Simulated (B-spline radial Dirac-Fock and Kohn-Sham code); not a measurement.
Electron momentum distribution of Pa²²⁺: Compton profiles

System: the Pa²²⁺ ion, configuration [Xe] 4f14 5d1.

Calculated with a radial atomic solver, using the impulse approximation on configuration-average Dirac-Fock orbitals. pz is in atomic units of momentum; subshell profiles are per electron, for a selection of subshells; open shells are spread over both j values by their weights.

```
 pz   J total   J 2p3/2   J 3p3/2   J 4d5/2   J 5d5/2
  0     4.203    0.0154    0.0384    0.0611     0.126
0.3     4.190    0.0154    0.0384    0.0611     0.126
0.4     4.180    0.0154    0.0384    0.0611     0.126
0.5     4.167    0.0154    0.0384    0.0611     0.126
0.6     4.150    0.0154    0.0384    0.0611     0.126
0.8     4.109    0.0154    0.0384    0.0611     0.126
  1     4.054    0.0154    0.0384    0.0611     0.126
1.2     3.986    0.0154    0.0384    0.0611     0.125
1.4     3.906    0.0154    0.0384    0.0611     0.125
1.6     3.815    0.0154    0.0384    0.0610     0.123
1.8     3.714    0.0154    0.0384    0.0610     0.121
  2     3.605    0.0154    0.0383    0.0610     0.117
2.5     3.318    0.0154    0.0382    0.0607     0.104
  3     3.041    0.0154    0.0381    0.0600    0.0843
  4     2.605    0.0154    0.0375    0.0570    0.0418
  5     2.300    0.0154    0.0364    0.0511    0.0163
  7     1.741    0.0153    0.0325    0.0329   0.00785
 10     1.052    0.0150    0.0233    0.0107   0.00466
 15    0.5276    0.0139   0.00888   0.00250  0.000679
 20    0.3004    0.0120   0.00282   0.00230  0.000550
 30    0.1203   0.00744   0.00164  0.000863  0.000233
 40   0.05801   0.00390   0.00123  0.000218  6.01e-05
 60   0.01911  0.000932  0.000333  1.60e-05  4.41e-06
100  0.004484  7.13e-05  2.39e-05    < 1e-6    < 1e-6
```

J(0) = 4.203. The 5p3/2 subshell gives the largest part, 15 %.

Mean momentum ⟨p⟩ by subshell (a.u.): 1s1/2 109, 2s1/2 38.8, 2p1/2 50.3, 2p3/2 40.8, 3s1/2 19.3, 3p1/2 22.9, 3p3/2 20.1, 3d3/2 24.1, 3d5/2 23.2, 4s1/2 10.3, 4p1/2 11.6, 4p3/2 10.5, 4d3/2 11.7, 4d5/2 11.4, 4f5/2 12.5, 4f7/2 12.3, 5s1/2 5.53, 5p1/2 6.00, 5p3/2 5.55, 5d3/2 5.93, 5d5/2 5.80.
